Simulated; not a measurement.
Kinetic energies: the exact non-interacting value of the Kohn-Sham orbitals and orbital-free approximations, as 100 (|E| - |E exact|)/|E exact|, negative where the magnitude is too small. Species: Ra [Rn] 7s2; Rn [Rn]; Tl2+ [Xe] 4f14 5d10 6s1; Bk4+ [Rn] 5f7; Li [He] 2s1. Calculated with a radial shooting solver on a logarithmic mesh with Libxc functionals: non-relativistic Kohn-Sham, LDA (Slater exchange, Perdew-Wang correlation), spin-polarised, spherical densities, point nucleus. Every spin shell is full or empty, so the densities are truly spherical. Functionals are evaluated on that one density, not self-consistently.

functional            Ra       Rn     Tl2+     Bk4+       Li
exact (hartree)  23081.9  21854.7  18949.9  29083.2  7.24942
Thomas-Fermi       -4.46    -4.50    -4.60    -4.32   -10.30
von Weizsacker    -65.74   -65.48   -64.77   -66.84    -2.82
TF + vW           +29.80   +30.03   +30.63   +28.84   +86.88
TF + vW/9          -0.66    -0.66    -0.68    -0.64    +0.50
TF + vW/5          +2.39    +2.41    +2.45    +2.31    +9.14
LC94               +0.04    +0.03    +0.02    +0.04    +0.29
APBEK              +0.06    +0.06    +0.04    +0.06    +0.24
Perdew 92          -0.65    -0.65    -0.68    -0.63    +0.52
Thakkar            -0.79    -0.79    -0.79    -0.82    +0.55
Pearson            -0.80    -0.80    -0.84    -0.77    -4.11
LKT               +15.35   +15.48   +15.82   +14.81   +57.48
PG1               +11.95   +12.06   +12.33   +11.52   +49.96
DePristo-Kress     -0.19    -0.19    -0.20    -0.19    -0.30
Ernzerhof          -0.46    -0.46    -0.48    -0.45    +3.30

Time and hardware: 5 timed runs behind this took 0.12 to 0.47 s of wall time each (median 0.42 s), on one thread (processor not recorded).
